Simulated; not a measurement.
```yaml
crystal:
  periodic: [false, false, false]
  atoms:
    - {symbol: C, position_ang: [-1.061464, 1.274781, -0.200925]}
    - {symbol: As, position_ang: [-0.764804, -0.496258, 0.617724]}
    - {symbol: Si, position_ang: [1.596432, -0.374290, 0.673645]}
    - {symbol: S, position_ang: [-0.764959, -1.749961, -1.252224]}
    - {symbol: H, position_ang: [-0.413364, 1.441632, -1.060095]}
    - {symbol: H, position_ang: [-0.873429, 2.038468, 0.556731]}
    - {symbol: H, position_ang: [-2.103676, 1.331760, -0.514392]}
    - {symbol: H, position_ang: [2.136990, -1.674728, 1.141947]}
    - {symbol: H, position_ang: [1.996794, 0.700876, 1.622744]}
    - {symbol: H, position_ang: [2.138817, -0.055394, -0.674647]}
    - {symbol: H, position_ang: [-1.822136, -2.493786, -0.889907]}
basis:
  gaussian: {orbitals: cc-pVDZ}
total_charge: 1
magnetization: {spin_polarized: true, initial_magnetization: 1}
hamiltonian: {xc: {name: HF}}
correlation: {method: rpa, electrons: outside_noble_gas}
```

```sh
$ dft run in.yaml --threads 4 --pin off --events-out ev --progress --plain --max-ram 10444MiB
```

Output, abridged:

```
Functional definition: HF
1138 factors; integrals over basis functions are off by at most 1.1e-3 eV
mean field evaluation 1: about -80604.5695 eV, gradient 2.2e1 eV
mean field evaluation 2: about -80604.5750 eV, gradient 2.2e1 eV
mean field evaluation 4: about -80608.0082 eV, gradient 2.5e0 eV
mean field evaluation 8: about -80608.1410 eV, gradient 2.9e-1 eV
mean field evaluation 16: about -80607.4321 eV, gradient 4.9e0 eV
mean field -80608.15477095 eV, -2962.2950496626 hartree, gradient 3.1e-6 eV, S^2 0.760468; 4 other end points of the search recorded, 0 dependent functions left out
25 core orbitals not correlated: weight in the atoms' cores, before any rotation towards them, 1.000 or more for the frozen orbitals, at most 0.000 for the correlated occupied ones
reference -80608.15477095 eV, -2962.2950496626 hartree; 13, 12 occupied and 74, 75 virtual orbitals, 1138 factors
Total energy: -80624.01472249 eV, -2962.8778921317 hartree
```

Run time 7.5 s (4 threads of an Intel Xeon Platinum 8259CL on a shared host); peak host memory 0.47 GiB.
